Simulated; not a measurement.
Species: C3H4S, SMILES `C#CSC` with one electron removed (charge 1, multiplicity 2), formula C3H4S.

Q: How many basis functions does frozen-core CCSD(T)/cc-pVTZ // PBE0-D3(BJ)/def2-TZVP use, how many core orbitals are frozen, and how many electrons are correlated?

A: 180 basis functions and 8 frozen orbitals, which leaves 21 correlated electrons. Core time is of the order of minutes.
